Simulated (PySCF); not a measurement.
## Structure revision by computed shifts

A compound C3H10NPSi gives the data below (simulated from a calculation) and was assigned the structure `CP1(=N[SiH3])CC1`.

¹³C{¹H} NMR (computed): δ 145.6 (CH), 85.4 (CH2), 34.8 (CH3).

¹H NMR (500 MHz, computed): δ 6.32 (m, 1H), 5.30 (m, 2H), 4.01 (m, 1H), 3.94 (m, 1H), 2.72 (s, 3H), 1.07 (m, 2H).

PySCF calculation with σ from GIAO-PBE0/pcSseg-1 and geometry from GFN2-xTB; a single conformation, one averaged value for each set of equivalent atoms, no relativistic terms, isolated molecule.

Chemical shifts δ = σref − σ; TMS for ¹H (31.72 ppm), ¹³C (186.93 ppm), all at this level.

Q: Compare with the shifts computed for the proposed structure, pairing carbons in order of shift.

A: Atom-mapped SMILES (the numbers label the heavy atoms): `[CH3:1][P:2]1(=[N:3][SiH3:4])[CH2:5][CH2:6]1`; H(Xn) means a hydrogen on atom n.

```
atom  computed for proposal  given list  difference
  C1                   18.5       145.6      -127.1
  C5                    9.2        85.4       -76.2
  C6                    9.2        34.8       -25.6
```

The rms difference is 86.8 ppm and the largest -127.1 ppm at C1 (methyl carbon bonded to P). The proposal also would give 2 carbon signals, not 3. The carbon types in order of shift don't match either: CH3, CH2, CH2 for the proposal against CH, CH2, CH3 in the data. The proposal doesn't fit.

Q: Which isomer fits?

A: `N(C=C)(C)[SiH2]P`.

δC 145.6: alkene carbon bearing nitrogen; an sp2 carbon further deshielded by the attached heteroatom. δC 85.4: β carbon of an enol-ether or enamine type C=C; the O or N lone pair pushes π density onto this β carbon and shields it. δC 34.8: methyl carbon bonded to N; the inductive effect lowers its shielding. δH 6.32: hydrogen on an alkene carbon bearing nitrogen; a vinylic proton, deshielded by the sp2 carbon and the C=C anisotropy.

This is the structure that produced the data.

Splittings by ³¹P in the carbon and heteronuclear signals aren't shown, as no couplings were computed. Shifts are as computed. Against solution values, carbons near 30 ppm lie about +3 ppm off and those near 130 ppm about +5 ppm. Of 1211 compounds with measured shifts, 218 miss one by over three times the rms of a fit or turn the order of signals round; such compounds aren't used in these exercises. No couplings were computed; multiplicities are counted from neighbouring protons, with m where these are inequivalent, close in shift, in a saturated or five-membered ring or joined by F or P, and br s for small geminal =CH2 splittings.

Cost: of two timed runs behind this (PBE0/pcSseg-1 NMR shielding; inputs of 16 atoms), the shorter needed 21 s of wall time and the longer 62 s, on one thread of Arm Neoverse V2 (where recorded). Some hosts were shared, so the times are rough.
